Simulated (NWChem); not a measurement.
Molecule: CHF$_{2}$NOSi; SMILES F[Si]1(F)N=CO1

```xyz
7

F     -0.0269     1.2739     1.2773
Si    -0.0674     0.3247     0.0000
F     -0.0269     1.2739    -1.2773
N     -1.0998    -1.0880     0.0000
C      0.0255    -1.7069     0.0000
O      1.1392    -0.9024     0.0000
H      0.2021    -2.7923     0.0000
```
Atoms are numbered in this order, from 1.

Level: PBE0/def2-SVP (NWChem), optimised geometry, unscaled harmonic frequencies. 

List the harmonic frequencies with IR intensities, and the thermochemistry.


```json
[
 {"frequency (cm⁻¹)": "185", "IR intensity (km/mol)": "1.2"},
 {"frequency (cm⁻¹)": "213", "IR intensity (km/mol)": "0.0"},
 {"frequency (cm⁻¹)": "298", "IR intensity (km/mol)": "16.8"},
 {"frequency (cm⁻¹)": "331", "IR intensity (km/mol)": "22.9"},
 {"frequency (cm⁻¹)": "493", "IR intensity (km/mol)": "59.1"},
 {"frequency (cm⁻¹)": "594", "IR intensity (km/mol)": "32.9"},
 {"frequency (cm⁻¹)": "652", "IR intensity (km/mol)": "12.1"},
 {"frequency (cm⁻¹)": "934", "IR intensity (km/mol)": "74.8"},
 {"frequency (cm⁻¹)": "1004", "IR intensity (km/mol)": "0.8"},
 {"frequency (cm⁻¹)": "1015", "IR intensity (km/mol)": "196.3"},
 {"frequency (cm⁻¹)": "1035", "IR intensity (km/mol)": "273.9"},
 {"frequency (cm⁻¹)": "1139", "IR intensity (km/mol)": "166.1"},
 {"frequency (cm⁻¹)": "1295", "IR intensity (km/mol)": "9.6"},
 {"frequency (cm⁻¹)": "1631", "IR intensity (km/mol)": "182.2"},
 {"frequency (cm⁻¹)": "3189", "IR intensity (km/mol)": "4.4"}
]
```

```json
{
  "zero_point_energy": "20.0 kcal/mol",
  "thermal correction to the enthalpy at 298.15 K (with zero-point energy)": "24.0 kcal/mol",
  "heat capacity Cv": "18.1 cal/(mol K)",
  "entropy at 298.15 K and 1 atm (symmetry number 1)": "75.5 cal/(mol K)",
  "dipole_moment": "1.22 D"
}
```

Rigid rotor and harmonic oscillator.
